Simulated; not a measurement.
Pa I, 91 electrons, occupied as [Rn] 5f3 7s2 (not the ground configuration).

Method: scalar-relativistic Kohn-Sham, PBE, spin-polarised, spherical densities, finite nucleus; open shells are filled with parallel spins first (spin-orbit coupling, left out, can overturn this in heavy ions); Fermi nuclear charge, rms radius 5.6995 fm; computed with a radial shooting solver on a logarithmic mesh with Libxc functionals.

Energy parts (hartree):
| part | energy |
|---|---|
| total | -27190.5948 |
| kinetic | 31795.0734 |
| electron-nucleus | -68680.1042 |
| Hartree | 10157.1419 |
| exchange-correlation | -462.7059 |

Orbitals (lengths in bohr, moments of r in powers of bohr):
\begin{tabular}{lrrr}
orbital & occ. & eigenvalue (hartree) & <1/r> \\ \hline
1s up & 1 & -4148.447 & 120.2 \\
1s down & 1 & -4148.447 & 120.2 \\
2s up & 1 & -772.3948 & 28.33 \\
2s down & 1 & -772.3948 & 28.33 \\
2p up & 3 & -644.5062 & 23.82 \\
2p down & 3 & -644.5061 & 23.82 \\
3s up & 1 & -194.1648 & 10.46 \\
3s down & 1 & -194.1577 & 10.46 \\
3p up & 3 & -158.5385 & 9.182 \\
3p down & 3 & -158.5311 & 9.182 \\
3d up & 5 & -126.9944 & 8.530 \\
3d down & 5 & -126.9888 & 8.530 \\
4s up & 1 & -48.99409 & 4.558 \\
4s down & 1 & -48.98933 & 4.558 \\
4p up & 3 & -37.34353 & 4.023 \\
4p down & 3 & -37.33961 & 4.023 \\
4d up & 5 & -25.40331 & 3.633 \\
4d down & 5 & -25.39911 & 3.633 \\
4f up & 7 & -12.68225 & 3.287 \\
4f down & 7 & -12.67544 & 3.287 \\
5s up & 1 & -10.68197 & 2.042 \\
5s down & 1 & -10.65770 & 2.045 \\
5p up & 3 & -7.11468 & 1.762 \\
5p down & 3 & -7.08092 & 1.766 \\
5d up & 5 & -3.31204 & 1.451 \\
5d down & 5 & -3.26658 & 1.456 \\
5f up & 3 & -0.02236 & 0.7977 \\
6s up & 1 & -1.61165 & 0.8628 \\
6s down & 1 & -1.55505 & 0.8597 \\
6p up & 3 & -0.77662 & 0.6821 \\
6p down & 3 & -0.72940 & 0.6755 \\
7s up & 1 & -0.14442 & 0.2935 \\
7s down & 1 & -0.13159 & 0.2844 \\
\end{tabular}

The highest occupied level is 5f up at -0.608 eV. Spin moment in Bohr magnetons: 3.

The run behind this took 0.33 s on one thread (processor not recorded).
